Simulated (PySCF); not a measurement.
Predicted microwave data (PBE0/pcSseg-1 in PySCF (dipole) on a GFN2-xTB geometry, gas phase) for one isomer of C3H10O3Si2:

* Rotational constants: A = 3017, B = 631.0, C = 567.9 MHz
* Dipole components: |μa| = 4.41 D, |μb| = 0.76 D, |μc| = 0.56 D
* Inertial defect: -78.48 u·Å²
* κ: -0.95

Task: Which candidate fits, each taken in the one conformer that was computed?
A. `[CH3:1][O:2][SiH2:3][O:4][CH2:5][C:6](=[O:7])[SiH3:8]` with C1–O2–Si3–O4 -176°, O2–Si3–O4–C5 -55°, Si3–O4–C5–C6 176°, O4–C5–C6–O7 180°
B. `[SiH3:1][O:2][SiH:3]1[O:4][CH2:5][CH2:6][CH2:7][O:8]1` with Si1–O2–Si3–O4 70°, O2–Si3–O4–C5 -142°, Si3–O4–C5–C6 -16°, O4–C5–C6–C7 58°, C5–C6–C7–O8 -59°
C. `[CH3:1][SiH2:2][O:3][Si@@H:4]([CH3:5])[C:6](=[O:7])[OH:8]` with C1–Si2–O3–Si4 -47°, Si2–O3–Si4–C5 -131°, O3–Si4–C6–O7 7°, Si4–C6–O8–H -179°

Result: A. It is CO[SiH2]OCC(=O)[SiH3], a near-prolate asymmetric top, point group C1. The candidates at the same level (rigid rotor, commonest isotopes):

```csv
SMILES,A (MHz),B (MHz),C (MHz),μa (D),μb (D),μc (D),Δ (u·Å²),point group,rotor
[SiH3]O[SiH]1OCCCO1,3202,859.2,779.2,2.22,0.20,1.42,-97.45,–,near-prolate asymmetric top
C[SiH2]O[Si@@H](C)C(=O)O,1950,967.1,707.8,1.19,0.18,0.25,-67.69,C1,asymmetric top
CO[SiH2]OCC(=O)[SiH3],3017,631.0,567.9,4.41,0.76,0.56,-78.48,C1,near-prolate asymmetric top
```

`C[SiH2]O[Si@@H](C)C(=O)O` has B 53 % too high; `[SiH3]O[SiH]1OCCCO1` has C 37 % too high. No structure here is proved a minimum.

Timing: 3 timed runs behind this (PBE0/pcSseg-1 NMR shielding; inputs of 18 atoms) needed 38 s to 1.8 min of wall time each, on one thread of various Arm Neoverse and Intel Xeon processors. The hosts were shared with other jobs.
